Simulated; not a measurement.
Input (r2SCAN/def2-TZVPD):

Input:
```yaml
crystal:
  periodic: [false, false, false]
  atoms:
    - {symbol: N, position_ang: [-0.00000000, -0.00000000, -0.67553031]}
    - {symbol: O, position_ang: [0.00000000, 0.00000000, 0.59108902]}
basis:
  gaussian:
    orbitals: def2-TZVPD
hamiltonian:
  xc: {name: r2SCAN}
total_charge: -1
magnetization: {spin_polarized: true, initial_magnetization: 2}
output: {forces: true}
```

End of the output:

```
integrals: 0.01 GiB planned
363 factors; their error is unknown
mean field: 0.17 GiB planned
mean field evaluation 1: about -3530.9126 eV, gradient 3.0e1 eV
mean field evaluation 2: about -3518.7530 eV, gradient 6.9e1 eV
mean field evaluation 4: about -3534.3314 eV, gradient 5.0e0 eV
mean field evaluation 8: about -3534.4309 eV, gradient 1.7e-1 eV
mean field evaluation 16: about -3534.4310 eV, gradient 2.4e-5 eV
mean field -3534.43096970 eV, -129.8879424130 hartree, gradient 2.4e-5 eV, S^2 2.015215; 0 other end points of the search recorded, 0 dependent functions left out
the calculation of the forces begins
reference -3534.43098689 eV, -129.8879430447 hartree; 9, 7 occupied and 68, 70 virtual orbitals, 363 factors
Total energy: -3534.43098689 eV, -129.8879430447 hartree
Atom 0 at    -0.000000    -0.000000    -0.675530 Å, force     0.000000    -0.000000    -0.240488 eV/Å
Atom 1 at     0.000000     0.000000     0.591089 Å, force    -0.000000     0.000000     0.240488 eV/Å
Dipole moment:    -0.000000     0.000000     0.165141 e Å
```
